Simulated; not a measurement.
The numbers below are computed, except where a source is named.
Problem. The mean radii <r> (bohr) of the occupied orbitals of an atom or ion are listed with their occupations. Code: a radial shooting solver on a logarithmic mesh with Libxc functionals. Model: Dirac Kohn-Sham, exchange-only LDA, spin-unpolarised, spherical densities, finite nucleus; Fermi nuclear charge, rms radius of each element as measured or else 0.836 A^(1/3) + 0.57 fm.

| orbital | occ. | <r> |
|---|---|---|
| 1s1/2 | 2 | 0.01107 |
| 2s1/2 | 2 | 0.04550 |
| 2p1/2 | 2 | 0.03594 |
| 2p3/2 | 4 | 0.04811 |
| 3s1/2 | 2 | 0.1196 |
| 3p1/2 | 2 | 0.1112 |
| 3p3/2 | 4 | 0.1329 |
| 3d3/2 | 4 | 0.1136 |
| 3d5/2 | 6 | 0.1197 |
| 4s1/2 | 2 | 0.2569 |
| 4p1/2 | 2 | 0.2530 |
| 4p3/2 | 4 | 0.2936 |
| 4d3/2 | 4 | 0.2858 |
| 4d5/2 | 6 | 0.2970 |
| 4f5/2 | 6 | 0.2772 |
| 4f7/2 | 8 | 0.2825 |
| 5s1/2 | 2 | 0.5113 |
| 5p1/2 | 2 | 0.5219 |
| 5p3/2 | 4 | 0.5991 |
| 5d3/2 | 4 | 0.6353 |
| 5d5/2 | 6 | 0.6580 |
| 6s1/2 | 2 | 0.9885 |
| 6p1/2 | 2 | 1.037 |
| 5f5/2 | 2.14286 | 0.7485 |
| 5f7/2 | 2.85714 | 0.7604 |
| 6p3/2 | 4 | 1.173 |

Name the element and its charge. Open shells, if any, are shared by 2j + 1.

Solution. Z = 105, dubnium, charge +14: Db14+ in [Rn] 5f5. The 1s radius gives Z: for a bare nucleus <r> = (2 gamma + 1)/(2Z) with gamma = sqrt(1 - (Z/c)^2), 0.01088 bohr for Z = 105, and screening makes it slightly larger (0.01107 here). The occupations add up to 91, and the charge is Z minus that.

Timing: the run behind this needed 0.22 s of wall time on one thread (processor not recorded).
